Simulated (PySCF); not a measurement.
CH₆BFO, neutral, multiplicity 1. Atoms are numbered in the order given.

```xyz
10

B     -1.1512    -0.0179    -0.1066
H     -1.3997    -0.4393     1.0160
H     -1.7642    -0.4975    -1.0465
F     -0.8844     1.3231    -0.1690
C      1.4068    -0.4321     0.5776
O      0.3994    -0.7006    -0.4097
H      1.1355    -0.8807     1.5459
H      1.4431     0.6584     0.6777
H      2.3772    -0.8100     0.2256
H      0.2881    -1.6523    -0.5525
```

The structure is a stationary point at B3LYP-D3(BJ)/def2-SVP.

Computed with PBE0/def2-TZVP (PySCF).

Atomic charges (e):

| atom | Löwdin | IAO | Mulliken |
|---|---|---|---|
| B1 | -0.81 | 0.18 | 0.11 |
| H2 | 0.03 | -0.06 | -0.07 |
| H3 | 0.03 | -0.05 | -0.06 |
| F4 | 0.21 | -0.39 | -0.31 |
| C5 | -0.30 | -0.22 | -0.23 |
| O6 | 0.25 | -0.35 | -0.25 |
| H7 | 0.12 | 0.15 | 0.14 |
| H8 | 0.14 | 0.19 | 0.17 |
| H9 | 0.12 | 0.16 | 0.14 |
| H10 | 0.22 | 0.39 | 0.34 |

Question: Give the Mayer and Wiberg (Löwdin basis) orders of the bonds. (Estimate from the structure and the level; the computed values follow.)

Answer: 
```json
[
 {"bond": "B1–H2", "Mayer": "0.98", "Wiberg": "0.94"},
 {"bond": "B1–H3", "Mayer": "0.98", "Wiberg": "0.94"},
 {"bond": "B1–F4", "Mayer": "1.08", "Wiberg": "1.98"},
 {"bond": "B1–O6", "Mayer": "0.50", "Wiberg": "0.92"},
 {"bond": "C5–O6", "Mayer": "0.90", "Wiberg": "1.40"},
 {"bond": "C5–H7", "Mayer": "0.96", "Wiberg": "0.93"},
 {"bond": "C5–H8", "Mayer": "0.96", "Wiberg": "0.92"},
 {"bond": "C5–H9", "Mayer": "0.96", "Wiberg": "0.94"},
 {"bond": "O6–H10", "Mayer": "0.87", "Wiberg": "0.94"}
]
```
